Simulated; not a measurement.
All-electron atom: Rn XXVII in [Xe] 4f4 6s2 (not the ground configuration).

Calculated with a radial shooting solver on a logarithmic mesh with Libxc functionals: Dirac Kohn-Sham, PBE, spin-unpolarised, spherical densities, finite nucleus; open shells fill j = l - 1/2 first; Fermi nuclear charge, rms radius 5.6915 fm.

Energy parts (hartree):
| part | energy |
|---|---|
| total | -23228.2277 |
| kinetic | 27616.7619 |
| electron-nucleus | -57248.6816 |
| Hartree | 6787.0379 |
| exchange-correlation | -383.3458 |

Orbitals (lengths in bohr, moments of r in powers of bohr; <r^-3> diverges for s and p1/2; r(max) is where P^2 peaks; r(90%) holds 90 % of the orbital's charge):
orbital  occ.  eigenvalue (hartree)  r(90%)      <r^2>  <r^-3>    r(max)  small-component weight
1s1/2       2             -3648.625  0.0277  0.0003155       -  0.009127                1.09e-01
2s1/2       2             -692.4998  0.0985   0.004702       -   0.05368                2.53e-02
2p1/2       2             -667.7965  0.0858   0.003281       -   0.03891                2.55e-02
2p3/2       4             -566.8476  0.0983   0.004457   27670   0.04710                2.21e-02
3s1/2       2             -196.4600   0.239    0.03025       -    0.1510                8.64e-03
3p1/2       2             -185.2590   0.231    0.02735       -    0.1403                8.59e-03
3p3/2       4             -162.2970   0.254    0.03346    6715    0.1566                7.61e-03
3d3/2       4             -144.0762   0.228    0.02535    1181    0.1212                7.48e-03
3d5/2       6             -139.2767   0.235    0.02698   943.8    0.1256                7.23e-03
4s1/2       2             -70.56032   0.490     0.1334       -    0.3316                3.31e-03
4p1/2       2             -65.60486   0.493     0.1326       -    0.3274                3.23e-03
4p3/2       4             -59.16238   0.534     0.1564    1922    0.3568                2.89e-03
4d3/2       4             -51.17258   0.536     0.1526   323.7    0.3430                2.71e-03
4d5/2       6             -49.89945   0.548     0.1597   254.3    0.3513                2.63e-03
4f5/2       4             -39.85254   0.531     0.1410   64.66    0.2940                2.34e-03
4f7/2       0             -39.50239   0.536     0.1439   61.39    0.2973                2.31e-03
5s1/2       2             -32.58906   0.907     0.4722       -    0.6451                1.37e-03
5p1/2       2             -30.43348   0.929     0.4921       -    0.6557                1.31e-03
5p3/2       4             -28.32866   0.991     0.5614   640.1    0.7038                1.20e-03
5d3/2       0             -24.89615    1.04     0.6067   104.5    0.7249                1.10e-03
5d5/2       0             -24.48653    1.06     0.6274   82.46    0.7383                1.07e-03
6s1/2       2             -18.66147    1.49      1.314       -     1.120                7.02e-04
6p1/2       0             -17.62737    1.54      1.388       -     1.151                6.75e-04
6p3/2       0             -16.71610    1.62      1.540   281.0     1.217                6.31e-04

The highest occupied level is 6s1/2 at -507.80 eV. The configuration is held as typed, so some empty levels lie below it. Summed over all electrons, <r^2> = 10.64 bohr^2, which gives a Langevin (diamagnetic) susceptibility term of -8.43 x 10^-6 cm^3/mol. The electron density at the nucleus is 3.771e+06 e/bohr^3. The density falls to 0.001 e/bohr^3 at r = 2.01 bohr.

The run behind this took 0.13 s (wall time) on one thread (processor not recorded).
